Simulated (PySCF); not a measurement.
**TDDFT excited states: C5H10SSi**

C5H10SSi.
SMILES with atom numbers: `[CH3:1][C:2](=[S:3])[C@@H:4]1[CH2:5][CH2:6][SiH2:7]1` (hydrogens: H8, H9, H10 on C1; H11 on C4; H12, H13 on C5; H14, H15 on C6; H16, H17 on Si7)

Theory: PySCF 2.14.0, density-fitted response routines, TDDFT PBE0/def2-SVPD, vertical, gas phase, core orbitals frozen in the response. Geometry: GFN2-xTB, one conformer, isolated molecule. Torsions of this conformer, `[CH3:1][C:2](=[S:3])[C@@H:4]1[CH2:5][CH2:6][SiH2:7]1`: C1–C2–C4–C5 -162°.

Q: Predict the UV-vis stick spectrum at this level.

A: 

```
state  E (eV)  E (kJ/mol)  λ (nm)       f  main configurations (H = HOMO, L = LUMO)
   S1    2.72         262   455.8  0.0004                                 H→L (99%)
   S2    4.87         470   254.6   0.017                               H→L+1 (96%)
   S3    5.00         482   248.0   0.222                               H-1→L (88%)
   S4    5.63         544   220.1   0.048                  H→L+2 (76%), H-2→L (20%)
   S5    5.65         545   219.5   0.017                  H-2→L (77%), H→L+2 (19%)
   S6    6.02         581   206.0  0.0074                             H-1→L+1 (92%)
   S7    6.07         586   204.1  0.0064                  H→L+3 (72%), H→L+4 (16%)
   S8    6.21         599   199.6   0.017      H-4→L (40%), H-3→L (33%), H→L+3 (9%)
```

Triplets (Tamm–Dancoff): T1 2.30 eV, H→L (98%); T2 3.17 eV, H-1→L (92%); T3 4.83 eV, H→L+1 (97%).

The lowest singlet comes at 456 nm (262 kJ/mol) in the visible; it is dark (f under 0.0005); its leading configuration is HOMO→LUMO (99%). The strongest level in the table is S3 at 5.00 eV (248 nm, f = 0.222). S1 has the pattern of n→π* at C=S. Of the 8 states listed, 5 reach f = 0.01 and 1 stays under 0.0005. The listed states span 3.49 eV, and the widest gap between neighbours is 2.15 eV (S1 to S2). Orbital energies (eV): HOMO-3 -8.98, HOMO-2 -8.48, HOMO-1 -7.29, HOMO -6.06, LUMO -1.66, LUMO+1 -0.25, LUMO+2 0.45. S1 lies in the visible range (380 to 750 nm), at 456 nm, dark in the vertical dipole picture (f under 0.0005); light of that wavelength is blue, and its complementary colour is yellow; a Tamm–Dancoff triplet lies at 539 nm, without intensity as long as spin–orbit coupling is left out. Only the lowest 8 singlets were computed, as vertical energies without vibronic structure.

Hardware: an Arm Neoverse N1 with one thread, shared host with 64 logical CPUs at a one-minute load of 60. Cost: 84 s of wall time, 0.87 GiB resident at most.
